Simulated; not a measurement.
Ionisation ladder of radium, from Ra to Ra12+. Each ion is in the ground configuration listed by NIST, and IE = E(next ion) - E(this ion). All-electron calculation, non-relativistic Kohn-Sham, PBE, spin-polarised, spherical densities, point nucleus; open shells are filled with parallel spins first (spin-orbit coupling, left out, can overturn this in heavy ions); relativity is left out, which matters for an element this heavy. Program: a radial shooting solver on a logarithmic mesh with Libxc functionals.

species	configuration	E (hartree)	IE, Delta-SCF (eV)	-e(HOMO) (eV)	HOMO	<r> HOMO (bohr)	IE, NIST (eV)	kind	error (eV)
Ra	[Rn] 7s2	-23098.1747	4.806	2.992	7s	5.22	5.278	exp.	-0.473
Ra+	[Rn] 7s1	-23097.9981	9.289	7.221	7s up	4.71	10.147	exp.	-0.858
Ra2+	[Rn]	-23097.6567	33.117	28.300	6p	2.12	31	theory	+2.117
Ra3+	[Hg] 6p5	-23096.4397	42.987	37.998	6p down	2.05	41	theory	+1.987
Ra4+	[Hg] 6p4	-23094.8600	53.136	48.021	6p down	2.00	53	theory	+0.236
Ra5+	[Hg] 6p3	-23092.9073	66.729	61.187	6p up	1.94	64	theory	+2.729
Ra6+	[Hg] 6p2	-23090.4550	77.946	72.309	6p up	1.89	82	theory	-4.054
Ra7+	[Hg] 6p1	-23087.5905	89.299	83.605	6p up	1.85	97	theory	-7.701
Ra8+	[Hg]	-23084.3088	115.51	109.22	6s	1.68	124	theory	-8.5
Ra9+	[Xe] 4f14 5d10 6s1	-23080.0638	129.60	123.13	6s up	1.65	140	theory	-10.4
Ra10+	[Xe] 4f14 5d10	-23075.3012	210.85	199.80	5d	0.956	205	theory	+5.9
Ra11+	[Xe] 4f14 5d9	-23067.5527	233.23	221.97	5d down	0.943	227	theory	+6.2
Ra12+	[Xe] 4f14 5d8	-23058.9816	256.03	244.57	5d down	0.930	250	theory	+6.0

Reference values: NIST Atomic Spectra Database (exp. = measured, semi-emp. = semi-empirical, theory = theoretical value adopted there). Errors are taken from the NIST values before rounding. The ionisation energy per charge of the ion left behind rises most, in proportion, at Ra2+ ([Rn]), from 4.644 to 11.039 eV. Relativity is left out here, which matters for elements this heavy. Open shells are spherical and high-spin; term and fine-structure splittings are not resolved.

Cost: 14 timed runs behind this took 0.18 to 2.9 s of wall time each (median 0.21 s), on one thread (processor not recorded).
